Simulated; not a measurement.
Values are calculated unless marked as measured or tabulated.
Trend from Rf+ to Hs+: ionisation energy by Delta-SCF between NIST ground configurations, and size. Level of theory: scalar-relativistic Kohn-Sham, r2SCAN, spin-polarised, spherical densities, finite nucleus; open shells are filled with parallel spins first (spin-orbit coupling, left out, can overturn this in heavy ions); meta-GGA in the generalised Kohn-Sham scheme; Fermi nuclear charge, rms radius of each element as measured or else 0.836 A^(1/3) + 0.57 fm (a radial shooting solver on a logarithmic mesh with Libxc functionals).

| species | configuration | configuration of the ion | IE (eV) | NIST (eV) | kind | -e(HOMO) (eV) | outermost | <r> outermost (bohr) |
|---|---|---|---|---|---|---|---|---|
| Rf+ | [Rn] 5f14 6d1 7s2 | [Rn] 5f14 7s2 | 13.788 | 14.35 | theory | 9.670 (6d) | 7s | 3.08 |
| Db+ | [Rn] 5f14 6d2 7s2 | [Rn] 5f14 6d2 7s1 | 15.619 | 14 | theory | 11.309 (6d) | 7s | 2.97 |
| Sg+ | [Rn] 5f14 6d3 7s2 | [Rn] 5f14 6d3 7s1 | 16.182 | 17.1 | semi-emp. | 12.862 (6d) | 7s | 2.88 |
| Bh+ | [Rn] 5f14 6d4 7s2 | [Rn] 5f14 6d4 7s1 | 16.706 | 17.5 | semi-emp. | 13.776 (7s) | 7s | 2.80 |
| Hs+ | [Rn] 5f14 6d5 7s2 | [Rn] 5f14 6d5 7s1 | 17.205 | 18.2 | semi-emp. | 14.200 (7s) | 7s | 2.73 |

Reference values: NIST Atomic Spectra Database (exp. = measured, semi-emp. = semi-empirical, theory = theoretical value adopted there). Open shells are spherical and high-spin; term and fine-structure splittings are not resolved. Spin-orbit splitting is averaged out at the scalar-relativistic level.

Run times: 10 timed runs behind this needed 0.31 to 0.34 s of wall time each (median 0.33 s), on one thread (processor not recorded).
